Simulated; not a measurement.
Consider the substitution at a C–B bond: `B[CH]([SiH3])[GeH3]` + NH₃ → `N[CH]([SiH3])[GeH3]` + BH₃.

Gas-phase electronic energies from the program, PBE0-D4/def2-TZVP geometries. CBS: MP2 limit from def2 TZ/QZ plus the TZ coupled-cluster correction, frozen cores. This one scheme is used for every species. DFT in def2-TZVPP. B3LYP here is the variant with VWN-RPA as its local correlation; programs differ in this. For Ge outer-core shells are correlated without core-valence functions, which leaves a few kJ/mol of doubt a bond. Scalar relativity is left out up to krypton. One conformer a species, not always the lowest.

Task: Is it downhill or uphill in electronic energy at CCSD(T)/CBS, and by how much? (An estimate is asked.)

Result: the program gave: Uphill: ΔE = +141.7 kJ/mol.

Task: What do these levels give: B3LYP-D4, ωB97X-V, ωB97M-V, PBE, r2SCAN, PBE0, B3LYP, HF/def2-TZVPP, SCS-MP2/def2-TZVPP, HF/def2-QZVPP, MP2/def2-QZVPP, CCSD/CBS(def2)? (An estimate is asked.)

Result: The calculation gave: B3LYP-D4 133.9, ωB97X-V 132.5, ωB97M-V 139.2, PBE 142.1, r2SCAN 145.6, PBE0 142.4, B3LYP 132.9, HF/def2-TZVPP 122.7, SCS-MP2/def2-TZVPP 136.6, HF/def2-QZVPP 123.0, MP2/def2-QZVPP 146.3, CCSD/CBS(def2) 139.3 kJ/mol.

Largest T1 diagnostic among the species: 0.012.

In def2-TZVPP, CCSD(T) changes the Hartree–Fock value by +17.0 kJ/mol (the triples alone add +2.4 kJ/mol) and MP2 changes it by +22.3 kJ/mol.

Wall-clock times of runs on species here (4 to 13 atoms): B97M-V/def2-TZVPP single point (2 runs), 1.1 to 1.2 s each on 2 threads; CCSD(T)/def2-TZVPP single point (4 runs), 0.85 s to 4.6 min each on 2 to 4 threads. They ran on various AMD EPYC, Arm Neoverse and Intel Xeon processors (where recorded). Some hosts were shared, and the program was a development build.
